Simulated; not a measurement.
Ar4+, 14 electrons, occupied as [Ne] 3s2 3p2 (the NIST ground configuration).

All-electron calculation, non-relativistic Kohn-Sham, XLYP, spin-polarised, spherical densities, point nucleus; open shells are filled with parallel spins first. Program: a radial shooting solver on a logarithmic mesh with Libxc functionals.

Energy parts (hartree):
total: -522.44816
kinetic: 521.96729
electron-nucleus: -1209.11228
Hartree: 193.86703
exchange-correlation: -29.17020

Orbitals (lengths in bohr, moments of r in powers of bohr):
1s up: occ. 1; eigenvalue (hartree) -116.8648; <r^4> 0.0002559
1s down: occ. 1; eigenvalue (hartree) -116.8440; <r^4> 0.0002557
2s up: occ. 1; eigenvalue (hartree) -13.33132; <r^4> 0.07477
2s down: occ. 1; eigenvalue (hartree) -13.31264; <r^4> 0.07432
2p up: occ. 3; eigenvalue (hartree) -10.96718; <r^4> 0.06460
2p down: occ. 3; eigenvalue (hartree) -10.94060; <r^4> 0.06416
3s up: occ. 1; eigenvalue (hartree) -3.03408; <r^4> 4.972
3s down: occ. 1; eigenvalue (hartree) -2.90941; <r^4> 5.200
3p up: occ. 2; eigenvalue (hartree) -2.45235; <r^4> 6.727
3p down: occ. 0; eigenvalue (hartree) -2.33335; <r^4> 7.245

The highest occupied level is 3p up at -66.732 eV. For comparison, the ionisation energy in NIST's Atomic Spectra Database is 74.8 eV (semi-empirical). In exact Kohn-Sham theory the highest level is minus the ionisation energy, but local and semilocal functionals leave it too shallow, through self-interaction and a potential that decays too fast; potentials with the right tail come closer. The density falls to 0.001 e/bohr^3 at r = 2.79 bohr. Summed over all electrons, <r^2> = 9.196 bohr^2, which gives a Langevin (diamagnetic) susceptibility term of -7.28 x 10^-6 cm^3/mol.

Time and hardware: the run behind this took 0.08 s of wall time on one thread (processor not recorded).
